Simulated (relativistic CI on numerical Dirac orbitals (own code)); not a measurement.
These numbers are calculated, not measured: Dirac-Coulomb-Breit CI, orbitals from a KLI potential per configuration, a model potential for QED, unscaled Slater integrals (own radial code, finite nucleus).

The strongest absorption lines from the ground level of an ion, among the configurations computed and to levels below about 950 eV (vacuum wavelength in Å, gf): 27.796 (0.22), 36.857 (1.2), 50.413 (3.9), 77.888 (3.2), 101.41 (0.029).

Which ion is it?
A. Es31+
B. Es29+
C. Db37+
D. Es33+

A. Es31+ has 68 electrons and the ground level 5s2 5p6 1S_0; the strongest line goes to 5s2 5p5 5d 1P°_1. The pattern of lines fixes the number of electrons, and along that sequence the line energies rise steadily with the charge (about as its square where n changes within one kind of shell, about linearly where n is kept but much faster in heavy ions where fine structure, which grows about as Z⁴, sets the gap, and irregularly where shells cross), which fixes Z. Configurations outside the model, such as inner-shell arrays, can give stronger lines. At this charge energies of transitions that change n are usually good to better than 1 %, and those within a shell (Δn = 0) to a few per cent.

LS names give the leading component of a level, which can be under half, so a name can repeat, a term be missing and a line seem to break the LS rules.

Time and hardware: the calculation behind this needed 1.4 s on one thread of Arm Neoverse V2. The host was shared with other jobs, which can slow a run.
